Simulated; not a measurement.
A set of 12 reactions (redistribution), with CCSD(T)/CBS values in kJ/mol:

| reaction | ΔE |
| --- | --- |
| `C[O][GeH]([CH3])[SH]` + `[SiH3]BCl` → `C[O][GeH2][SH]` + `CB([SiH3])Cl` | -12.0 |
| `B[SiH2]CS[SiH3]` + `B[SiH2]Cl` → `B[SiH2]B` + `[SiH3]SC[SiH2]Cl` | -15.1 |
| `[OH][Ga]([F])[Cl]` + `CO[SiH](Cl)Cl` → `C[O][Ga]([OH])[Cl]` + `F[SiH](Cl)Cl` | -6.5 |
| `COB(N)O[SiH3]` + `C[O][ZnH]` → `COB(N)OC` + `[SiH3][O][ZnH]` | -34.0 |
| `B[SiH](F)I` + `NC(Cl)=[Se]` → `BC(N)=[Se]` + `F[SiH](Cl)I` | -223.6 |
| `N#C[SiH](F)F` + `[SiH3]/C=C\[SiH2]Cl` → `F[SiH](F)/C=C\[SiH3]` + `N#C[SiH2]Cl` | -6.9 |
| `[SiH3]N[SiH2][SeH]` + `[OH][GeH2][SH]` → `[SiH3]N[SiH2]S` + `[OH][GeH2][SeH]` | -7.4 |
| `CC#CB(S)Cl` + `[SiH3]Cl` → `SBCl` + `CC#C[SiH2]Cl` | 4.8 |
| `[SiH3][O][In]([Cl])[Cl]` + `[OH][Al]([F])[O][SiH3]` → `[SiH3][O][In]([Cl])[O][SiH3]` + `[OH][Al]([F])[Cl]` | 65.8 |
| `C[O][GeH]([CH3])[SH]` + `[F][Ga]([SH])[SeH]` → `C[O][GeH]([CH3])[SeH]` + `[F][Ga]([SH])[SH]` | 5.0 |
| `B[SiH](F)S` + `B[SiH](O)OC` → `CO[SiH](F)S` + `B[SiH](B)O` | 0.5 |
| `[SiH3][Ge]([Cl])([Cl])[Cl]` + `N[SiH](N)S` → `N[SiH](N)[SiH3]` + `[SH][Ge]([Cl])([Cl])[Cl]` | 65.8 |

Calculated with an electronic-structure code (gas phase, PBE0-D4/def2-TZVP geometries, no zero-point term in ΔE). CBS: MP2 limit from def2 TZ/QZ plus the TZ coupled-cluster correction, frozen cores. This one scheme is used for every species. Double bonds are as drawn, so ΔE can hold a change between cis and trans. DFT in def2-TZVPP. B3LYP here is the variant with VWN-RPA as its local correlation; programs differ in this. Elements past krypton have def2 core potentials. For Ga, Ge, I, In, Se outer-core shells are correlated without core-valence functions, which leaves a few kJ/mol of doubt a bond. Scalar relativity is left out up to krypton. Each species was taken in one conformer, which may not be the lowest. Close contacts that the SMILES don't draw, and that count in the energies: I···B 2.62 Å in `B[SiH](F)I`; Se···B 2.27 Å in `BC(N)=[Se]`; S···B 2.08 Å in `B[SiH](F)S`.

(1) Give the mean, mean absolute and largest difference (level minus CCSD(T)/CBS, kJ/mol) for: PBE-D4, r2SCAN-D4, B3LYP-D4, ωB97X-V, B2PLYP, r2SCAN, B3LYP, HF/def2-TZVPP, MP2/def2-TZVPP, CCSD/def2-TZVPP, CCSD(T)/def2-TZVPP, SCS-MP2/def2-QZVPP, HF/CBS(def2), MP2/CBS(def2). (Estimate.)

The largest T1 diagnostic in the set is 0.018, for `BC(N)=[Se]` (customary mark 0.02).

CCSD(T)/CBS is a level of theory with its own doubt, and the functionals carry their triple-zeta basis error, so these figures describe this set and don't rank the functionals.

## Answers

(1) The calculation gave: 
```csv
level,mean,mean absolute,largest
PBE-D4,3.3,7.2,24.7
r2SCAN-D4,1.2,4.0,10.9
B3LYP-D4,1.5,3.3,7.2
ωB97X-V,0.4,2.2,6.5
B2PLYP,0.7,2.2,5.6
r2SCAN,1.1,4.0,10.8
B3LYP,1.1,3.8,9.1
HF/def2-TZVPP,-4.0,10.8,-49.8
MP2/def2-TZVPP,1.2,2.4,10.6
CCSD/def2-TZVPP,-0.6,2.8,-7.4
CCSD(T)/def2-TZVPP,0.3,1.4,-4.8
SCS-MP2/def2-QZVPP,0.3,1.3,2.7
HF/CBS(def2),-4.1,11.1,-51.1
MP2/CBS(def2),1.0,2.0,9.3
```

Wall times of runs on species here (5 to 14 atoms): PBE-D4/def2-TZVPP single point (47 runs), 1.1 to 17 s each on 2 to 8 threads, plus one NVIDIA H100 GPU for 4 of the runs; B3LYP-D4/def2-TZVPP single point (47 runs), 1.6 to 25 s each on 2 to 8 threads, plus one NVIDIA H100 GPU for 4 of the runs; wB97X-V/def2-TZVPP single point (47 runs), 2.7 to 36 s each on 2 to 8 threads, plus one NVIDIA H100 GPU for 4 of the runs; MP2/def2-QZVPP single point (39 runs), 3.1 to 53 s each on 2 to 8 threads, plus one NVIDIA H100 GPU for 7 of the runs; PBE0-D4/def2-TZVP relaxation (47 runs), 5.5 s to 4.2 min each on 2 to 8 threads, plus one NVIDIA H100 GPU for 8 of the runs; PBE0-D4/def2-TZVP vibrational analysis (33 runs), 13 s to 7.9 min each on 2 to 8 threads, plus one NVIDIA H100 GPU for one of the runs. They ran on various AMD EPYC, Arm Neoverse and Intel Xeon processors (where recorded). Some hosts and some GPUs were shared, and the program was a development build.
